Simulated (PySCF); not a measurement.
²⁹Si shieldings along a series

GIAO PBE0/pcSseg-1 on GFN2-xTB geometries (PySCF 2.14, gas phase, non-relativistic):

```tsv
SMILES	IAO charge (e) of Si	σ(Si) (ppm)
C=N[C@@H]1CC[Si]1(P)P	0.658	320.8
CN(C)[C@H]1CC[Si]1(P)P	0.566	333.6
C[C@H]1CC[Si]1(P)P	0.643	320.3
P[Si]1(P)CCC1	0.662	322.2
P[Si]1(P)CC[C@@H]1C(Cl)Cl	0.639	320.7
N#CC[C@@H]1CC[Si]1(P)P	0.642	320.8
F[C@@H]1CC[Si]1(P)P	0.629	322.3
```

Q: Fit σ(Si) as a line in the IAO charge of Si. How well does it hold?

A: σ = 409.8 − 136.9 x, with x in e; correlation -0.92, rms deviation 1.7 ppm, largest 3.1 ppm at `P[Si]1(P)CCC1`. A charge says how many electrons sit at the atom, not how easily they circulate, so such a line holds only within like compounds.

Q: A further member, `CN[C@H]1CC[Si]1(P)P`, has x = 0.632. What does the line predict, and what does the calculation give?

A: The line gives 323.3 ppm; the calculation 327.5 ppm, a difference of 4.2 ppm, outside the usual scatter of the fit.

Run times: 8 timed runs behind this (PBE0/pcSseg-1 NMR shielding; inputs of 16 to 24 atoms) took 46 s to 2.1 min of wall time each (median 90 s), on one thread of Arm Neoverse N1. The hosts were shared, so the times are rough.
